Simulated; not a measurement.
Someone proposes this structure and relaxes it. H8O2Si3 (intended: SMILES O[Si@@H]([SiH3])O[SiH3]), bond Si5-H13 stretched by 0.9 A.

```xyz
13

O      0.6920     2.4275    -0.5664
Si     0.1774     0.7957    -0.4381
Si     1.9860    -0.5163    -0.3459
O     -0.7520     0.6134     1.0018
Si    -1.7744    -0.7506     0.7613
H     -0.1464     2.9468    -0.6567
H     -0.6037     0.4628    -1.6428
H      2.7765    -0.1722     0.8451
H      2.7994    -0.3107    -1.5533
H      1.5693    -1.9241    -0.2690
H     -0.9725    -1.9566     0.5007
H     -2.6964    -0.5047    -0.3592
H     -3.0553    -1.1110     2.7227
```
Charge 0, spin multiplicity 1.

Does this structure survive relaxation with PBE/def2-TZVP, restricted, and what comes out?

After 36 energy evaluations the energy has fallen by 64.3 kcal/mol and the intended bonds are there. Against the start: Newly counted as bonds: Si5–H13 (2.37 → 1.49 Å). The end point (C1): very flat minimum (lowest mode 18 cm⁻¹; its symmetry is not resolved).

Final geometry:
```xyz
13

O      0.5298     2.2468    -0.2139
Si     0.2183     0.6431    -0.5111
Si     2.3162    -0.4143    -0.5161
O     -0.7293    -0.0130     0.6766
Si    -2.1553    -0.7896     0.9893
H     -0.2054     2.8694    -0.3293
H     -0.5364     0.4973    -1.8032
H      3.0166    -0.2077     0.7897
H      3.1734     0.1200    -1.6206
H      2.1303    -1.8846    -0.7326
H     -1.8845    -2.2217     1.3165
H     -3.0608    -0.7168    -0.2010
H     -2.8130    -0.1290     2.1561
```

Another start of this set ends 0.33 kcal/mol lower at this level (same bonds; that end against this one: another conformation, Si–O–Si–Si torsions 51° against 122°; C1). Bonds are judged by distance (1.2 times the sum of covalent radii, 1.32 for bridging hydrogen, 1.5 where pieces are held stiffly; atoms across a flat four-ring of two O, N, S or halogen bridges, and doubly bridged s-block atoms, are not joined).
